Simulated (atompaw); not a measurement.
## indium (In) PAW (atompaw): all-electron and pseudo phase curves

- Element: indium (In)
- Generator: atompaw 4.2.0.5
- Type: PAW
- Functional: PBE
- Relativity: scalar-relativistic
- Frozen core: [Ar] 3d10
- Valence charge: 21
- Reference configuration: 4s2 4p6 4d10 5s2 5p0.75 (charge +0.25)
- Partial waves: 4s (bound): rc 1.15 bohr; 5s (bound): rc 1.45 bohr; 4p (bound): rc 1.40 bohr; 5p (bound): rc 1.45 bohr; 4d (bound): rc 1.40 bohr; 4d channel at 0.15 Ry: rc 1.40 bohr
- Local potential: vpsmatchnc scheme with l = 3 at 0 Ry, radius 1.05 bohr
- Core correction: smooth core density matched at 1.35 bohr
- Augmentation charge: besselshape compensation charge, radius 1.35 bohr; PAW radius 1.45 bohr; waves and projectors: custom polynom2 7 10 vanderbiltortho

The phase is arctan(r·u′/u) with u = r·R(r), unwrapped; energies in Ry, scanned from -11 to 5 Ry. A pole is an energy at which the radial function vanishes at the test radius. The pseudo phase is shifted by a multiple of π to meet the all-electron one at the reference energy, and phase errors are pseudo minus all-electron; the curves can meet again beyond the range given. Levels narrower than the energy grid can be missing from the lists of poles.

Question: For each channel, where are the poles, and over which energies does the pseudopotential scatter like the atom?

Answer:

```csv
channel,radius (bohr),reference energy (Ry),"poles, all-electron","poles, pseudo",unbroken range about the reference energy with phases within 0.05 rad,phase error 1 Ry above the reference energy (rad)
s,1.46,-0.72,-8.03,-8.04,below 2.9,-0.001
p,1.46,-0.28,-4.53,"-4.53, 2.72",below 2.1,-0.001
d,1.46,-1.49,0.97,0.97,the whole range,+0.000
```

Note: ghost state, extra bound levels that the all-electron valence spectrum of the same l lacks: s at -307.6 eV. A true bound ghost makes a file unfit for plane-wave use.

Phases in the d channel:

| E (Ry) | all-electron | pseudo |
| --- | --- | --- |
| -11.00 | 1.344 | 1.343 |
| -10.52 | 1.337 | 1.337 |
| -10.04 | 1.330 | 1.329 |
| -9.56 | 1.322 | 1.321 |
| -9.08 | 1.313 | 1.312 |
| -8.60 | 1.303 | 1.302 |
| -8.12 | 1.291 | 1.291 |
| -7.64 | 1.278 | 1.277 |
| -7.16 | 1.263 | 1.262 |
| -6.68 | 1.245 | 1.244 |
| -6.20 | 1.223 | 1.222 |
| -5.72 | 1.196 | 1.195 |
| -5.24 | 1.161 | 1.161 |
| -4.76 | 1.116 | 1.115 |
| -4.28 | 1.053 | 1.052 |
| -3.80 | 0.960 | 0.959 |
| -3.32 | 0.809 | 0.809 |
| -2.84 | 0.541 | 0.541 |
| -2.36 | 0.054 | 0.054 |
| -1.88 | -0.569 | -0.569 |
| -1.40 | -1.004 | -1.004 |
| -0.92 | -1.240 | -1.240 |
| -0.44 | -1.377 | -1.377 |
| 0.04 | -1.465 | -1.465 |
| 0.52 | -1.527 | -1.527 |
| 1.00 | -1.574 | -1.574 |
| 1.48 | -1.611 | -1.611 |
| 1.96 | -1.643 | -1.643 |
| 2.44 | -1.672 | -1.672 |
| 2.92 | -1.698 | -1.699 |
| 3.40 | -1.723 | -1.724 |
| 3.88 | -1.748 | -1.750 |
| 4.36 | -1.773 | -1.776 |
| 4.84 | -1.800 | -1.805 |

Timing: the atompaw run behind this took 3.1 s (wall time) on one thread (processor not recorded).
